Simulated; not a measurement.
Values are calculated unless marked as measured or tabulated.
These are the eigenvalues of the occupied orbitals of an atom or ion with whole-number occupations (eV). Code: a radial shooting solver on a logarithmic mesh with Libxc functionals. Model: scalar-relativistic Kohn-Sham, PBE, spin-polarised, spherical densities, finite nucleus; Fermi nuclear charge, rms radius of each element as measured or else 0.836 A^(1/3) + 0.57 fm.

orbital  eigenvalue
1s down   -149949.0
1s up     -149949.0
2s up     -29223.49
2s down   -29223.48
2p up     -23267.05
2p down   -23267.04
3s up     -7617.999
3s down   -7617.999
3p up     -6002.066
3p down   -6002.066
3d up     -4818.428
3d down   -4818.427
4s up     -2057.003
4s down   -2057.002
4p up     -1531.538
4p down   -1531.537
4d up     -1080.376
4d down   -1080.375
4f up     -630.0194
4f down   -630.0182
5s up     -482.8297
5s down   -482.8267
5p up     -313.3658
5p down   -313.3635
5d up     -157.5265
5d down   -157.5244
6s up      -74.7132
6s down    -74.6911
6p up      -36.6440
6p down    -36.6010
5f up      -16.7978
5f down    -16.7842
7d up       -3.6193

Which element is it, and in what charge state? The configuration may be excited. Open shells, if any, are filled with parallel spins first.

Answer. Z = 102, nobelium, charge +1: No+ in [Rn] 5f14 7d1. The list shows which subshells hold electrons but not how many an open one holds; the 1s level, -5510.5 hartree, gives Z - s = 105.0 by -(Z - s)^2/2, which with screening and relativity narrows Z to a few neighbours, and the depths of the outer levels then fix element, charge and occupations together.

Run time: the calculation behind this took 0.43 s of wall time on one thread (processor not recorded).
